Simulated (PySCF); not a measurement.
Isomers of C3H12GeSi.

All values: CAM-B3LYP/def2-SVPD (PySCF) at PBE0-D3(BJ)/def2-SVP geometries, gas phase, one conformer each. Core orbitals are frozen in the response; Δα² is half the sum of the squared differences of the principal polarisabilities. The calculation is non-relativistic, for germanium too.

(1) Rank by HOMO–LUMO gap, lowest first.
A. `[CH3:1][CH2:2][GeH2:3][CH2:4][SiH3:5]` with C1–C2–Ge3–C4 -56°, C2–Ge3–C4–Si5 -58°
B. `[CH3:1][CH:2]([CH3:3])[SiH2:4][GeH3:5]` with C1–C2–Si4–Ge5 -63°
C. Si(GeH3)Me3 (`C[Si](C)(C)[GeH3]`)
D. `[CH3:1][CH2:2][CH2:3][GeH2:4][SiH3:5]` with C1–C2–C3–Ge4 -179°, C2–C3–Ge4–Si5 54°
E. `[CH3:1][GeH2:2][C@H:3]([CH3:4])[SiH3:5]` with C1–Ge2–C3–C4 62°

(2) Rank by polarisability anisotropy Δα, lowest first.
A. `[CH3:1][CH2:2][CH2:3][GeH2:4][SiH3:5]` with C1–C2–C3–Ge4 -179°, C2–C3–Ge4–Si5 54°
B. `[CH3:1][CH:2]([CH3:3])[SiH2:4][GeH3:5]` with C1–C2–Si4–Ge5 -63°
C. `[CH3:1][CH2:2][Ge@H:3]([CH3:4])[SiH3:5]` with C1–C2–Ge3–C4 63°
D. `[CH3:1][GeH2:2][C@H:3]([CH3:4])[SiH3:5]` with C1–Ge2–C3–C4 62°

(3) Rank by dipole moment, lowest first.
A. `[CH3:1][CH2:2][Ge@H:3]([CH3:4])[SiH3:5]` with C1–C2–Ge3–C4 63°
B. `[CH3:1][CH:2]([CH3:3])[SiH2:4][GeH3:5]` with C1–C2–Si4–Ge5 -63°
C. `[CH3:1][CH2:2][GeH2:3][CH2:4][SiH3:5]` with C1–C2–Ge3–C4 -56°, C2–Ge3–C4–Si5 -58°
D. Si(GeH3)Me3, `C[Si](C)(C)[GeH3]`

## Answers

(1) C (9.65 eV), B (9.95 eV), D (10.10 eV), E (10.29 eV), A (10.48 eV).

(2) D (2.15 Å³), C (2.41 Å³), B (2.69 Å³), A (3.79 Å³).

(3) C (0.69 D), A (0.95 D), B (1.11 D), D (1.42 D).

All values together:

| SMILES | μ (D) | HOMO (eV) | LUMO (eV) | α (Å³) | Δα (Å³) | ΔSCF removal energy (eV) |
| --- | --- | --- | --- | --- | --- | --- |
| C[CH2][GeH2][CH2][SiH3] | 0.69 | -9.46 | 1.02 | 14.25 | 2.55 | 10.15 |
| C[CH2][Ge@H]([CH3])[SiH3] | 0.95 | -8.87 | 1.05 | 14.85 | 2.41 | 9.56 |
| CC[CH2][GeH2][SiH3] | 0.83 | -9.12 | 0.99 | 15.04 | 3.79 | 9.82 |
| C[Si](C)(C)[GeH3] | 1.42 | -8.75 | 0.91 | 14.75 | 2.26 | – |
| [CH3][GeH2][C@H](C)[SiH3] | 0.69 | -9.25 | 1.03 | 14.26 | 2.15 | 9.86 |
| CC(C)[SiH2][GeH3] | 1.11 | -9.05 | 0.90 | 14.82 | 2.69 | 9.74 |

Conformers: `[CH3:1][CH2:2][GeH2:3][CH2:4][SiH3:5]` with C1–C2–Ge3–C4 -56°, C2–Ge3–C4–Si5 -58°; `[CH3:1][CH2:2][Ge@H:3]([CH3:4])[SiH3:5]` with C1–C2–Ge3–C4 63°; `[CH3:1][CH2:2][CH2:3][GeH2:4][SiH3:5]` with C1–C2–C3–Ge4 -179°, C2–C3–Ge4–Si5 54°; `[CH3:1][GeH2:2][C@H:3]([CH3:4])[SiH3:5]` with C1–Ge2–C3–C4 62°; `[CH3:1][CH:2]([CH3:3])[SiH2:4][GeH3:5]` with C1–C2–Si4–Ge5 -63°.

A dash marks a removal energy that wasn't run or isn't settled.

**Question.** By how much does the ΔSCF value exceed −ε(HOMO) over the species that have both?

**Answer.** By 0.61 to 0.71 eV, 0.68 eV on average, over 5 species.

Time and hardware: 6 timed runs behind this (TDDFT CAM-B3LYP/def2-SVPD; inputs of 17 atoms) took 1.9 to 4.6 min of wall time each (median 2.8 min), on one thread of Intel Xeon at 2.5 GHz (where recorded). Some hosts were shared with other jobs.
